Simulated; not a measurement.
Cf93+, 5 electrons, occupied as [He] 2s2 2p1.

Calculated with a radial shooting solver on a logarithmic mesh with Libxc functionals: Dirac Kohn-Sham, BLYP, spin-unpolarised, spherical densities, finite nucleus; open shells fill j = l - 1/2 first; Fermi nuclear charge, rms radius 5.84 fm (estimated from 0.836 A^(1/3) + 0.57 fm).

Energy parts (eV):
total: -418718.03
kinetic: 602244.21
electron-nucleus: -1028982.92
Hartree: 11432.75
exchange-correlation: -3412.06

Orbitals (lengths in bohr, moments of r in powers of bohr; <r^-3> diverges for s and p1/2; r(90%) holds 90 % of the orbital's charge):
| orbital | occ. | eigenvalue (eV) | r(90%) | <r^4> | <r^2> | <r^-3> |
|---|---|---|---|---|---|---|
| 1s1/2 | 2 | -148272.8 | 0.0231 | 1.370e-07 | 0.0002167 | - |
| 2s1/2 | 2 | -37352.13 | 0.0787 | 0.00001583 | 0.002981 | - |
| 2p1/2 | 1 | -36960.27 | 0.0672 | 8.536e-06 | 0.001987 | - |
| 2p3/2 | 0 | -31240.66 | 0.0806 | 0.00001744 | 0.003010 | 48910 |

The highest occupied level is 2p1/2 at -36960 eV. For comparison, the ionisation energy in NIST's Atomic Spectra Database is 37100 eV (theoretical). In exact Kohn-Sham theory the highest level is minus the ionisation energy, but local and semilocal functionals leave it too shallow, through self-interaction and a potential that decays too fast; potentials with the right tail come closer. The electron density at the nucleus is 9.76e+06 e/bohr^3.

Beside tabulated values, note that spin-unpolarised runs miss the spin-polarisation part of the exchange energy of open shells.

Run time: the calculation behind this took 0.03 s (wall time) on one thread (processor not recorded).
